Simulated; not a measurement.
[Ni(MeOH)6]2+ (C₆H₂₄NiO₆²⁺). Total charge 2; triplet. Geometry PBE-D4/def2-SVP, basis def2-TZVP.

Cartesian coordinates in Å:
```
Ni 0.250 0.111 -0.174
O -0.749 0.657 1.560
C -2.164 0.979 1.596
H -0.281 1.247 2.183
H -2.513 1.000 2.646
H -2.691 0.172 1.058
H -2.368 1.952 1.107
O 1.483 -0.520 -1.748
C 1.509 -1.858 -2.308
H 1.615 0.126 -2.471
H 0.651 -2.031 -2.992
H 1.468 -2.564 -1.459
H 2.454 -2.019 -2.862
O -1.015 1.219 -1.391
C -2.236 0.858 -2.081
H -0.580 1.959 -1.858
H -2.906 1.738 -2.156
H -2.732 0.081 -1.474
H -2.025 0.463 -3.096
O 1.643 -0.943 0.945
C 1.846 -1.024 2.377
H 2.490 -1.093 0.481
H 2.320 -1.991 2.639
H 0.849 -0.974 2.848
H 2.479 -0.189 2.744
O -1.039 -1.509 -0.285
C -1.121 -2.528 0.746
H -1.152 -1.938 -1.155
H -2.029 -3.142 0.589
H -1.206 -2.002 1.713
H -0.220 -3.173 0.748
O 1.412 1.851 -0.275
C 1.111 3.098 0.400
H 2.382 1.723 -0.282
H 1.402 3.065 1.471
H 0.021 3.261 0.308
H 1.642 3.936 -0.093
```

```json
{"run": "A", "HOMO (eV)": "-17.12", "LUMO (eV)": "-7.85"}
{"run": "B", "HOMO (eV)": "-15.68", "LUMO (eV)": "-8.99"}
{"run": "C", "HOMO (eV)": "-13.31", "LUMO (eV)": "-11.33"}
{"run": "D", "HOMO (eV)": "-14.00", "LUMO (eV)": "-10.55"}
{"run": "E", "HOMO (eV)": "-19.98", "LUMO (eV)": "-4.12"}
```

Single mean-field runs in def2-TZVP are fitted with def2-universal-jkfit.

HOMO and LUMO are taken over both spins.

Q: The runs used CAM-B3LYP, HF, PBE, PBE0, r2SCAN. Estimate which is which.

A: A CAM-B3LYP (range-separated); B PBE0 (25 % exact exchange); C PBE (0 % exact exchange); D r2SCAN (0 % exact exchange); E HF (100 % exact exchange). Exact exchange lowers occupied and raises empty levels; among semilocal functionals meta-GGAs tend to open the gap a little, and such runs are hard to tell apart. The gap grows from 1.99 eV (PBE) to 15.87 eV (HF).

Timing: 5 timed runs behind this (inputs of 37 atoms) took 2.5 to 8.5 s of wall time each (median 4.6 s), on one NVIDIA H100 GPU, with 2 threads of AMD EPYC 7R13. Among them: PBE-D4/def2-TZVP single point, 4.6 s. Launch command: `dft run in.yaml --threads 2 --pin off --events-out ev --progress --plain --max-ram 31744MiB --backend cuda --devices 0, --max-vram 18GiB`. The hosts and some GPUs were shared with other jobs. The program was a development build.
